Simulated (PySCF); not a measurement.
Ranking problems on computed properties.

Each SMILES stands for a single optimised conformer of the isolated species, non-relativistic unless stated. Electronic properties by PySCF.

The conformers computed, where there is a choice (atom-mapped SMILES and torsion angles):
- `[SiH3:1][CH2:2][C@@H:3]1[CH:4]=[C:5]1[SiH2:6][CH2:7][Cl:8]`: Si1–C2–C3–C4 150°, C4–C5–Si6–C7 -69°, C5–Si6–C7–Cl8 -59°
- `[CH2:1]=[CH:2][Si@H:3]([Cl:4])[SiH2:5][CH:6]1[CH2:7][CH2:8]1`: C1–C2–Si3–Cl4 172°, C2–Si3–Si5–C6 -60°, Si3–Si5–C6–C7 -139°
- `[CH3:1][O:2][SiH2:3][C:4]([CH3:5])=[O:6]`: C1–O2–Si3–C4 180°, O2–Si3–C4–C5 2°
- `[CH:1]#[C:2]/[CH:3]=[C:4](/[SiH:5]([CH3:6])[CH3:7])[S@@:8]([CH3:9])=[O:10]`: C3–C4–Si5–C6 105°, C3–C4–S8–C9 85°
- `[CH3:1][n:2]1[cH:3][cH:4][c:5]([C:6]([F:7])([F:8])[F:9])[cH:10]1`: C4–C5–C6–F7 168°
- `[CH3:1][O:2][Si@@H:3]([CH3:4])[CH:5]=[O:6]`: C1–O2–Si3–C4 -169°, O2–Si3–C5–O6 18°
- `[O:1]=[CH:2][SiH2:3][CH2:4][CH2:5][OH:6]`: O1–C2–Si3–C4 -24°, C2–Si3–C4–C5 -42°, Si3–C4–C5–O6 -34°, H–O6–C5–C4 169°
- `[CH3:1][O:2][CH2:3][SiH2:4][CH:5]=[O:6]`: C1–O2–C3–Si4 180°, O2–C3–Si4–C5 180°, C3–Si4–C5–O6 0°

The conformers of `O=CCC1=C(CCS)[SiH2]C1`, `COC1=C[C@@H](C(C)=S)[SiH2]C1` and `C=C(C)[C@@H]1CS[Si@@H](O)C1=C` aren't listed.

Question: Rank by dipole moment, lowest first (PBE0/pcSseg-1 at GFN2-xTB geometries).
A. `CO[SiH2]C(C)=O`
B. `C=C[Si@H](Cl)[SiH2]C1CC1`
C. `[SiH3]C[C@@H]1C=C1[SiH2]CCl`
D. `C#C/C=C(/[SiH](C)C)[S@@](C)=O`

Answer: C (2.41 D), B (2.77 D), D (3.22 D), A (3.55 D).

Q: By how much do the two ends of that ranking differ?

A: By 1.14 D, between `CO[SiH2]C(C)=O` and `[SiH3]C[C@@H]1C=C1[SiH2]CCl`.

Question: Rank by HOMO–LUMO gap, lowest first (PBE0/pcSseg-1 at GFN2-xTB geometries).
A. `C=C[Si@H](Cl)[SiH2]C1CC1`
B. `C#C/C=C(/[SiH](C)C)[S@@](C)=O`
C. `[SiH3]C[C@@H]1C=C1[SiH2]CCl`
D. `COC1=C[C@@H](C(C)=S)[SiH2]C1`
E. `C=C(C)[C@@H]1CS[Si@@H](O)C1=C`
F. `C(C1=C(C[SiH2]1)CC=O)CS`

Answer: D (4.34 eV), B (4.87 eV), F (5.62 eV), E (6.00 eV), C (6.41 eV), A (6.97 eV).

Q: By how much do the two ends of that ranking differ?

A: By 2.63 eV, between `C=C[Si@H](Cl)[SiH2]C1CC1` and `COC1=C[C@@H](C(C)=S)[SiH2]C1`.

Question: Rank by HOMO energy, highest first (PBE0/pcSseg-1 at GFN2-xTB geometries).
A. `C=C(C)[C@@H]1CS[Si@@H](O)C1=C`
B. `COC1=C[C@@H](C(C)=S)[SiH2]C1`
C. `[SiH2](CCl)C1[C@H](C[SiH3])C=1`
D. `O=CCC1=C(CCS)[SiH2]C1`
E. `C=C[Si@H](Cl)[SiH2]C1CC1`

Answer: B (-5.99 eV), D (-6.57 eV), A (-6.71 eV), C (-7.32 eV), E (-7.65 eV).

Q: By how much do the two ends of that ranking differ?

A: By 1.66 eV, between `COC1=C[C@@H](C(C)=S)[SiH2]C1` and `C=C[Si@H](Cl)[SiH2]C1CC1`.

Question: Rank by smallest rotational constant, lowest first (GFN2-xTB).
A. `COC[SiH2]C=O`
B. `C(C[SiH2]C=O)O`
C. `CO[Si@@H](C)C=O`
D. `C([SiH3])=C=S`
E. `Cn1ccc(C(F)(F)F)c1`
F. `[SiH3]C[C@@H]1C=C1[SiH2]CCl`
G. `C1CO[SiH2]OC1`

Answer: F (0.624 GHz), E (0.727 GHz), A (1.082 GHz), C (1.552 GHz), D (1.659 GHz), B (1.930 GHz), G (2.087 GHz).

Cost: 13 timed runs behind this (inputs of 8 to 22 atoms) took 12 s to 2.7 min of wall time each (median 70 s), on one thread of Arm Neoverse N1 or Intel Xeon at 2.5 GHz (where recorded). Some hosts were shared with other jobs.
